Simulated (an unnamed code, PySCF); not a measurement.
System: BeCl₂, charge 0, multiplicity 3. 
Coordinates optimised at B3LYP-D3(BJ)/def2-TZVP (unnamed code):
```
Be
Cl 1 1.9937
Cl 1 1.9937 2 83.77
```
Charge 0, spin multiplicity 3.

Total electronic energies in hartree. Cores are frozen in MP2, double hybrids, RPA and coupled cluster. Open shells: UHF or UKS. Spin-orbit coupling is left out. No relativistic terms. CBS(X,Y): correlation extrapolated as X^-3; Hartree-Fock from the larger set.

```tsv
level	program	energy (Eh)
HF/def2-QZVPPD	unnamed code	-933.67392
RI-HF/def2-QZVPPD	unnamed code	-933.67373
PBE-D3(BJ)/def2-TZVPD	unnamed code + dftd3	-934.74649
PBE-D4/def2-TZVPD	unnamed code + dftd4	-934.74631
PBE0-D4/def2-TZVP	unnamed code + dftd4	-934.81745
BHLYP/def2-TZVPD	unnamed code	-935.13804
M06-2X/def2-TZVPD	PySCF	-935.10822
wB97M-V/def2-TZVPD	unnamed code	?
B2GP-PLYP/def2-TZVPD	unnamed code	-934.76233
B2PLYP/def2-TZVPD	unnamed code	-934.86242
PBE-QIDH/def2-TZVPD	unnamed code	?
RI-MP2/def2-TZVPPD	unnamed code	?
SCS-MP2/def2-SVPD	unnamed code	-933.61427
SCS-MP2/def2-TZVPPD	unnamed code	-934.03387
CCSD(T)/CBS(def2-TZVPPD,def2-QZVPPD)	unnamed code	-934.2025
```

Complete the blanks.


- wB97M-V/def2-TZVPD, energy (Eh): -935.08211
- PBE-QIDH/def2-TZVPD, energy (Eh): -934.63388
- RI-MP2/def2-TZVPPD, energy (Eh): -934.04330
